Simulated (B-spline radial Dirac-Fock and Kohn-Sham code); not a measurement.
**Subshell cross sections of Po³⁺, photon energy 897 eV**

System: Po³⁺, 1s2 2s2 2p6 3s2 3p6 3d10 4s2 4p6 4d10 4f14 5s2 5p6 5d10 6s2 6p1.

The computed values come from an atomic code on a B-spline grid: a relativistic central-field model (Hartree-Slater potential of the initial state, Latter tail, multipole expansion of the photon field, Dirac-Fock thresholds). The asymmetry parameter β is from the dipole term alone. Kinetic energies are from the vacuum level. Open shells are spread statistically over j, without multiplet splitting.

```tsv
subshell	electrons	binding (eV)	kinetic (eV)	σ (kb)	β
4p3/2	4	759.7	137.3	170	0.24
4d3/2	4	538.2	358.8	223	0.22
4d5/2	6	512.5	384.5	354	0.54
4f5/2	6	222.0	675.0	613	0.80
4f7/2	8	216.3	680.7	792	0.83
5s	2	221.9	675.1	16.9	1.75
5p1/2	2	171.9	725.1	13.8	1.21
5p3/2	4	144.9	752.1	43.6	1.20
5d3/2	4	71.60	825.4	38.7	0.88
5d5/2	6	68.15	828.9	57.8	1.10
6s	2	46.87	850.1	3.11	1.77
6p1/2	0.33	36.68	860.3	0.354	1.32
6p3/2	0.67	33.14	863.9	1.03	1.27
```

Branching ratios of the spin-orbit partners (statistical value in brackets): 4d 1.59 (1.50), 4f 1.29 (1.33), 5p 3.17 (2.00), 5d 1.50 (1.50), 6p 2.91 (2.00).

Run: 13 s of CPU time on 1 thread of Neoverse-N1 (shared host), peak memory 0.47 GiB.
